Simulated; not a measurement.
CHBOS2, SMILES `O=C1SB1S`. Charge 0, multiplicity 1.

```xyz
6

O     0.536    0.405    2.131
C     0.135    0.189    1.087
S    -2.047   -0.191    0.420
B    -0.474   -0.103   -0.272
S     0.294   -0.261   -1.886
H     1.555   -0.039   -1.479
```

(1) List the harmonic frequencies (cm⁻¹, unscaled) at PBE0-D4/def2-TZVP. (Estimate.)

(2) Is this a minimum?

(3) Give the ideal-gas thermochemistry at 298.15 K and 1 bar (rigid rotor, harmonic oscillator; point group Cs, symmetry number 1).

(4) Rotational constants (cm⁻¹)?

Results:

(1) The calculation gave: 120, 207, 229, 325, 440, 485, 544, 781, 999, 1134, 2172, 2710.

(2) Yes, all 12 modes are real.

(3) Zero-point energy 60.7 kJ/mol; H(298) − E = 78.5 kJ/mol; entropy 327.0 J/(mol·K), of which translation 166.8, rotation 115.0, vibration 45.2; G(298) − E = -19.0 kJ/mol.

(4) 0.143, 0.07633, 0.04977.

Wall times of runs on this molecule (6 atoms): PBE0-D4/def2-TZVP relaxation, 12 s; PBE0-D4/def2-TZVP vibrational analysis, 40 s. They ran on 2 threads of AMD EPYC 9B45. The hosts were shared, so the times are rough. The program was a development build.
